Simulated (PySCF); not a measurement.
C$_{3}$H$_{3}$, charge -1, singlet, geometry from GFN2-xTB; HF/6-31+G*, IEF-PCM(water) in PySCF.

A correct input:

Input for PySCF:
```python
from pyscf import gto, scf, solvent

mol = gto.M(
    atom='''
C     0.001792   -0.000830    0.348052
C     0.008117   -0.003758    1.576479
C    -0.005887    0.002725   -1.143303
H     0.039631    1.028479   -1.560260
H     0.855571   -0.549931   -1.568224
H    -0.919337   -0.467375   -1.558888
''',
    basis='6-31+g*',
    charge=-1,
    spin=0,
    verbose=3,
)

mf = scf.RHF(mol)
mf = mf.PCM()
mf.with_solvent.method = 'IEF-PCM'
mf.with_solvent.eps = 78.3553
mf.kernel()
```

It converges to -115.35914 Eh.

Edit:
```diff
 mf = mf.PCM()
-mf.with_solvent.method = 'IEF-PCM'
+mf.with_solvent.method = 'IEFPCM-SMD'
 mf.with_solvent.eps = 78.3553
```

Question: What does the program do after this edit?

Answer: The model's name is misspelt. The run stops with an error: `RuntimeError: Unknown implicit solvent model: IEFPCM-SMD`.

Edit:
```diff
 mf.with_solvent.method = 'IEF-PCM'
-mf.with_solvent.eps = 78.3553
+mf.with_solvent.eps = 1.78
 mf.kernel()
```

Question: Predict the outcome of the edited job.

Answer: The optical dielectric constant of water was typed for the static one. The run ends without an error, but with the wrong result: -115.29280 Eh against -115.35914 Eh for the correct input (41.63 kcal/mol).
